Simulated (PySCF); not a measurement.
Molecules (atom-mapped SMILES):
1. `[CH3:1][n:2]1[cH:3][n:4][n:5][cH:6]1`
2. `[CH2:1]=[CH:2][CH2:3][NH:4][SiH3:5]`
3. `[CH2:1]=[N:2][SiH2:3][CH2:4][CH3:5]`
4. `[CH3:1][CH2:2]/[CH:3]=[N:4]/[SiH3:5]`
5. `[CH3:1][n:2]1[n:3][cH:4][cH:5][n:6]1`
6. `[CH3:1][N+:2]1([CH3:3])[CH2:4][CH2:5][CH2:6]1`
7. `[CH2:1]1[CH2:2][NH:3][SiH2:4][CH2:5]1`
8. `[CH2:1]=[CH:2][SiH2:3][NH:4][CH3:5]`

Couplings at B3LYP/pcJ-1, PySCF 2.14.0 with density-fitted response routines, geometries GFN2-xTB, gas phase, one conformer each, non-relativistic. The small spin–dipole term is missing from some H,H and C,H values.

Order these C–H bonds by $^{1}J$(C,H), smallest first (hydrogens on one carbon that are equivalent are averaged).
A. molecule 3, H on C5
B. molecule 6, H on C1
C. molecule 2, H on C2
D. molecule 5, H on C4
E. molecule 3, H on C4
F. molecule 2, H on C3
G. molecule 1, H on C3
H. molecule 1, H on C1

Answers

E (129 Hz, sp3 CH2 bonded to Si), A (133 Hz, methyl carbon), F (138 Hz, allylic sp3 CH2 bonded to N), H (144 Hz, methyl carbon bonded to N), B (149 Hz, methyl carbon bonded to N), C (162 Hz, alkene CH), D (199 Hz, aromatic CH next to a ring nitrogen), G (215 Hz, aromatic CH between two ring heteroatoms).

One-bond C–H couplings grow with the s character of the carbon hybrid and with electronegative substituents on the carbon.

Cost: 8 timed runs behind this (B3LYP/pcJ-1 indirect spin-spin coupling; inputs of 11 to 18 atoms) needed 30 to 95 s of wall time each (median 48 s), on one thread of Arm Neoverse V1 or Intel Xeon at 2.5 GHz (where recorded). Some hosts were shared with other jobs, which can slow a run.
